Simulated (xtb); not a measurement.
Al2Cl2F4, singlet, at a GFN2-xTB geometry (such geometries of metal compounds can be far from the true shape); GFN0-xTB in xtb.

Here is a job for xtb.
```
$ xtb mol.xyz --gfn 0 --chrg 0 --uhf 0 --json

# file mol.xyz
8

Al     1.45964656    -0.00886966     0.00954025
Al    -1.45964656     0.00886966    -0.00954025
Cl     0.00973733     1.60173173    -0.00065421
F      2.23181311    -0.01297337     1.45524415
F      2.25063673    -0.01426459    -1.42594686
Cl    -0.00973733    -1.60173173     0.00065421
F     -2.25063673     0.01426459     1.42594686
F     -2.23181311     0.01297337    -1.45524415
```

Task: What does xtb print? Leave out banner, timings and long lists.

Result: 
```
   ID    Z sym.   atoms
    1   13 Al     1, 2
    2   17 Cl     3, 6
    3    9 F      4, 5, 7, 8

           -------------------------------------------------
          |                Calculation Setup                |
           -------------------------------------------------

           -------------------------------------------------
          |                 G F N 0 - x T B                 |
           -------------------------------------------------

          ...................................................
          :                      SETUP                      :
          :.................................................:
          :  # basis functions                  56          :
          :  # atomic orbitals                  52          :
          :  # shells                           20          :
          :  # electrons                        48          :
          :  electronic temp.          300.0000000     K    :
          :  accuracy                    1.0000000          :
          :  -> integral cutoff          0.2500000E+02      :
          :  -> integral neglect         0.1000000E-07      :
          ...................................................

         :::::::::::::::::::::::::::::::::::::::::::::::::::::
         ::                     SUMMARY                     ::
         :::::::::::::::::::::::::::::::::::::::::::::::::::::
         :: total energy             -27.008293560310 Eh    ::
         :: gradient norm              0.043776067888 Eh/a0 ::
         :: HOMO-LUMO gap              7.885816590756 eV    ::
         ::.................................................::
         :: H0 energy                -26.946298908958 Eh    ::
         :: repulsion energy           0.092287710156 Eh    ::
         :: electrostat energy        -0.151258471058 Eh    ::
         :: -> Gsolv                   0.000000000000 Eh    ::
         ::    -> Gsasa                0.000000000000 Eh    ::
         ::    -> Gshift               0.000000000000 Eh    ::
         :: dispersion energy         -0.003023890450 Eh    ::
         :: short-range corr.          0.000000000000 Eh    ::
         :: add. restraining           0.000000000000 Eh    ::
         :: total charge               0.000000000000 e     ::
         :::::::::::::::::::::::::::::::::::::::::::::::::::::

           -------------------------------------------------
          |                Property Printout                |
           -------------------------------------------------

    * Orbital Energies and Occupations

         #    Occupation            Energy/Eh            Energy/eV
      -------------------------------------------------------------
         1        2.0000           -0.9896228             -26.9290
       ...           ...                  ...                  ...
        12        2.0000           -0.4509121             -12.2699
        13        2.0000           -0.4495144             -12.2319
        14        2.0000           -0.4478282             -12.1860
        15        2.0000           -0.4445964             -12.0981
        16        2.0000           -0.4431979             -12.0600
        17        2.0000           -0.4426231             -12.0444
        18        2.0000           -0.4421144             -12.0305
        19        2.0000           -0.4418379             -12.0230
        20        2.0000           -0.4417719             -12.0212
        21        2.0000           -0.4417369             -12.0203
        22        2.0000           -0.4417171             -12.0197
        23        2.0000           -0.4417000             -12.0193
        24        2.0000           -0.4416857             -12.0189 (HOMO)
        25                         -0.1518872              -4.1331 (LUMO)
        26                         -0.1358480              -3.6966
        27                         -0.1205092              -3.2792
        28                         -0.1148671              -3.1257
        29                         -0.1087632              -2.9596
        30                         -0.0849845              -2.3125
        31                         -0.0808939              -2.2012
        32                         -0.0699052              -1.9022
        33                         -0.0667896              -1.8174
        34                         -0.0660207              -1.7965
        35                         -0.0650026              -1.7688
       ...                                ...                  ...
        52                          2.8004450              76.2040
      -------------------------------------------------------------
                  HL-Gap            0.2897984 Eh            7.8858 eV
             Fermi-level            0.0000000 Eh            0.0000 eV

     #   Z          covCN         q      C6AA      α(0)
     1  13 Al       3.492     0.400   136.392    22.742
     2  13 Al       3.492     0.400   136.392    22.742
     3  17 Cl       1.542    -0.024    98.002    15.133
     4   9 F        0.672    -0.188    11.178     3.853
     5   9 F        0.672    -0.188    11.178     3.853
     6  17 Cl       1.542    -0.024    98.002    15.133
     7   9 F        0.672    -0.188    11.178     3.853
     8   9 F        0.672    -0.188    11.178     3.853

 Mol. C6AA /au·bohr⁶  :       3066.899248
 Mol. C8AA /au·bohr⁸  :     164040.939473
 Mol. α(0) /au        :         91.163279

Wiberg/Mayer (AO) data.
largest (>0.10) Wiberg bond orders for each atom

 ---------------------------------------------------------------------------
     #   Z sym  total        # sym  WBO       # sym  WBO       # sym  WBO
 ---------------------------------------------------------------------------
     1  13 Al   2.812 --     4 F    0.846     5 F    0.846     3 Cl   0.534
                             6 Cl   0.534
     2  13 Al   2.812 --     8 F    0.846     7 F    0.846     6 Cl   0.534
                             3 Cl   0.534
     3  17 Cl   1.145 --     1 Al   0.534     2 Al   0.534
     4   9 F    0.866 --     1 Al   0.846
     5   9 F    0.866 --     1 Al   0.846
     6  17 Cl   1.145 --     2 Al   0.534     1 Al   0.534
     7   9 F    0.866 --     2 Al   0.846
     8   9 F    0.866 --     2 Al   0.846
 ---------------------------------------------------------------------------

Topologies differ in total number of bonds
Writing topology from bond orders to xtbtopo.mol

 dipole moment from electron density (au)
     X       Y       Z
   0.0000   0.0000  -0.0000  total (Debye):    0.000

           -------------------------------------------------
          | TOTAL ENERGY              -27.008293560310 Eh   |
          | GRADIENT NORM               0.043776067888 Eh/α |
          | HOMO-LUMO GAP               7.885816590756 eV   |
           -------------------------------------------------

normal termination of xtb
```
